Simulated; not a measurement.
Reactions of C3H5NO (`N#CCCO`).

Program: an electronic-structure code. Geometries: PBE0-D4/def2-TZVP. ΔE: electronic, gas phase. CCSD(T)/CBS is the MP2 limit (def2-TZVPP, def2-QZVPP) plus CCSD(T) − MP2 in def2-TZVPP, frozen cores. This one scheme is used for every species. DFT in def2-TZVPP. For Ga outer-core shells are correlated without core-valence functions, which leaves a few kJ/mol of doubt a bond. Scalar relativity is left out up to krypton. One conformer a species, not always the lowest.

| reaction | ωB97X-V (kcal/mol) |
| --- | --- |
| `N#CCCO` → `NCC=C=O` | 13.0 |
| `N#CCCO` → `COC=C=N` | 40.9 |
| `N#CCCO` → `N/C=C/C=O` | 0.1 |
| `N#CCCO` + H₂O → `OCCO` + `C#N` | 16.1 |
| `N#CCCO` + `OCF` → `N#CCOCF` + CH₃OH | 16.0 |
| `N#CCCO` → `OC1=NCC1` | 9.7 |
| `N#CCCO` → `CC(=N)C=O` | 5.0 |
| `N#CCCO` + H₂ → `CCC#N` + H₂O | -24.8 |
| `N#CCCO` + `O[SiH3]` → `N#CO[SiH3]` + `CCO` | 15.8 |
| `N#CCCO` + `[OH][GaH2]` → `N#[C][GaH][OH]` + `CCO` | -12.5 |

(1) Give the CCSD(T)/CBS values in the same order. (Estimate.)

Largest T1 diagnostic: 0.016, for `N/C=C/C=O`.

Results:

(1) Computed: 15.7, 43.5, 2.8, 17.4, 17.1, 13.7, 7.0, -26.9, 17.9, -14.3 kcal/mol.

Wall-clock times of runs on species here (2 to 10 atoms): PBE0-D4/def2-TZVPP single point (19 runs), 0.05 to 3.9 s each; PBE0-D4/def2-TZVP vibrational analysis (17 runs), 0.15 s to 2.8 min each. They ran on 2 to 4 threads of various AMD EPYC, Arm Neoverse and Intel Xeon processors (where recorded). Some hosts were shared, so the times are rough. The program was a development build.
